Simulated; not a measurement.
Polarisabilities and homonuclear dispersion coefficients (atomic units). Calculated with a radial shooting solver on a logarithmic mesh with Libxc functionals: non-relativistic Kohn-Sham, PBE, spin-polarised, spherical densities, point nucleus. Response by self-consistent Sternheimer equations with the Hartree and adiabatic LDA kernel. For heavy and open-shell atoms this level of theory can miss by tens of per cent. "Uncoupled" leaves out the induced potential. Quadrupole and octupole values are given only where no p, d or f shell is open. The Sternheimer factor gamma scales a distant field gradient at the nucleus by 1 - gamma.

Hg: configuration [Hg]; alpha1 (bohr^3) 58.79; alpha1, uncoupled 114.8; alpha2 (bohr^5) 632.4; alpha3 (bohr^7) 12370; C6 595.3; C8 34750; Sternheimer gamma -42.7; recommended alpha1 33.91 +/- 0.34
Tl+: configuration [Hg]; alpha1 (bohr^3) 30.44; alpha1, uncoupled 61.22; alpha2 (bohr^5) 189.2; alpha3 (bohr^7) 2209; C6 243.4; C8 8630; Sternheimer gamma -37.1
Pb2+: configuration [Hg]; alpha1 (bohr^3) 19.76; alpha1, uncoupled 39.61; alpha2 (bohr^5) 86.95; alpha3 (bohr^7) 742.7; C6 132.9; C8 3442; Sternheimer gamma -33.4
Bi3+: configuration [Hg]; alpha1 (bohr^3) 14.18; alpha1, uncoupled 28.16; alpha2 (bohr^5) 48.36; alpha3 (bohr^7) 329.2; C6 82.93; C8 1701; Sternheimer gamma -30.6
Po4+: configuration [Hg]; alpha1 (bohr^3) 10.80; alpha1, uncoupled 21.21; alpha2 (bohr^5) 30.02; alpha3 (bohr^7) 171.1; Sternheimer gamma -28.3
At5+: configuration [Hg]; alpha1 (bohr^3) 8.543; alpha1, uncoupled 16.61; alpha2 (bohr^5) 20.03; alpha3 (bohr^7) 98.78; C6 39.78; C8 579.1; Sternheimer gamma -26.3
Rn6+: configuration [Hg]; alpha1 (bohr^3) 6.951; alpha1, uncoupled 13.39; alpha2 (bohr^5) 14.06; alpha3 (bohr^7) 61.55; C6 29.39; C8 373.5; Sternheimer gamma -24.6
Fr7+: configuration [Hg]; alpha1 (bohr^3) 5.777; alpha1, uncoupled 11.04; alpha2 (bohr^5) 10.26; alpha3 (bohr^7) 40.71; C6 22.36; C8 252.0; Sternheimer gamma -23.1
Ra8+: configuration [Hg]; alpha1 (bohr^3) 4.881; alpha1, uncoupled 9.255; alpha2 (bohr^5) 7.711; alpha3 (bohr^7) 28.31; C6 17.41; C8 176.0; Sternheimer gamma -21.8

Recommended values: Schwerdtfeger and Nagle, table of static dipole polarisabilities (2023 update), measured or computed.

Beside tabulated values, note that relativity, absent from the non-relativistic runs, is large for the heavy elements.

Time and hardware: 9 timed runs behind this took 3 to 3.5 s of wall time each (median 3.3 s), on one thread (processor not recorded).
